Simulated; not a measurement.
**Correcting a cheap level on molecular compounds of Si**

The atomisation energy (no zero-point term) in kJ/mol of 6 molecular compounds of Si: x at B2PLYP/def2-TZVPP, y at CCSD(T)/CBS estimate. Shapes, held fixed at every level: PBE0-D4/def2-TZVP. Flexible molecules stand in one conformer, not always the lowest. Programs: an electronic-structure code.

```
                             molecule  x (kJ/mol)  y (kJ/mol)
                          Si(NH2)(SH)        1908        1937
      CH6OSSi2 (SMILES CS[Si]O[SiH3])        3826        3886
  Si3H6O2 (SMILES [SiH3]O[Si]O[SiH3])        3836        3900
Si3N2H8 (SMILES N[Si]N([SiH3])[SiH3])        4210           ?
         C2H7NOSi (SMILES CN(C)[Si]O)        4521        4568
   C4H9ClOSi (SMILES CC(C)(C)O[Si]Cl)        6249        6325
```

Q: Fit y = c + s·x to the known rows and predict y for Si3N2H8.

A: 
1. Means of the 5 rows: x = 4068.00, y = 4123.2.
2. Σ(Δx)² = 9739958, Σ(Δx·Δy) = 9834997, so the slope is 9834997/9739958 = 1.0098.
3. Intercept: 4123.2 − (1.0098) × 4068.00 = 15.3. The largest residual of the fit is 13.
4. Si3N2H8: 15.3 + 1.0098 × 4210 = 4267 kJ/mol.

CCSD(T)/CBS estimate gives 4274 kJ/mol, so the prediction is off by -7 kJ/mol, within the largest residual. Uncorrected, B2PLYP/def2-TZVPP misses Si3N2H8 by -64 kJ/mol, and the other rows by 55 on average. The line removes about 90 % of this miss. Left out in turn, the other rows are missed by 11 kJ/mol on average, so much of the error is systematic among these molecules. The CBS estimate extrapolates MP2 from def2-TZVPP and def2-QZVPP and adds CCSD(T) − MP2 in the triple-zeta set, cores frozen.

Time and hardware: 18 timed runs behind this (inputs of 6 to 16 atoms) took 1.6 s to 4.9 min of wall time each (median 13 s), on 2 to 4 threads of various AMD EPYC, Arm Neoverse and Intel Xeon processors, plus one NVIDIA H100 GPU for 3 of the runs. The hosts and some GPUs were shared, so the times are rough. The program was a development build.
